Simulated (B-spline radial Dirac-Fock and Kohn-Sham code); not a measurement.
**X-ray scattering factor of Cu⁺**

System: the Cu⁺ ion, configuration [Ar] 3d10, inside a Watson sphere of charge -1 and radius 1.6 Å (a model of the Madelung potential; inside it an electron's potential energy is raised by 9.0 eV).

Level of theory: Dirac-Fock densities; an atomic code on a B-spline grid. f₀ is the Fourier transform of the spherical electron density, S the Waller-Hartree incoherent function, and s = sin θ/λ.

| s (Å⁻¹) | f₀ | S |
| --- | --- | --- |
| 0 | 28.000 | 0.000 |
| 0.05 | 27.660 | 0.413 |
| 0.1 | 26.703 | 1.506 |
| 0.15 | 25.285 | 2.959 |
| 0.2 | 23.586 | 4.492 |
| 0.25 | 21.765 | 5.960 |
| 0.3 | 19.936 | 7.319 |
| 0.35 | 18.179 | 8.579 |
| 0.4 | 16.540 | 9.756 |
| 0.45 | 15.046 | 10.862 |
| 0.5 | 13.709 | 11.906 |
| 0.6 | 11.501 | 13.806 |
| 0.7 | 9.854 | 15.450 |
| 0.8 | 8.659 | 16.841 |
| 0.9 | 7.797 | 17.999 |
| 1 | 7.165 | 18.960 |
| 1.1 | 6.681 | 19.765 |
| 1.2 | 6.286 | 20.452 |
| 1.4 | 5.618 | 21.582 |
| 1.6 | 5.003 | 22.499 |
| 1.8 | 4.411 | 23.266 |
| 2 | 3.853 | 23.910 |
| 2.5 | 2.719 | 25.080 |
| 3 | 2.000 | 25.801 |
| 3.5 | 1.590 | 26.266 |
| 4 | 1.358 | 26.599 |
| 5 | 1.105 | 27.071 |
| 6 | 0.929 | 27.395 |

f₀ starts at the number of electrons, 28, and has fallen to half at s ≈ 0.49 Å⁻¹. The sum of ⟨r²⟩ over the electrons is 18.76 bohr².

Values without a named source are computed, but for edge energies of neutral atoms, which are taken from tables.
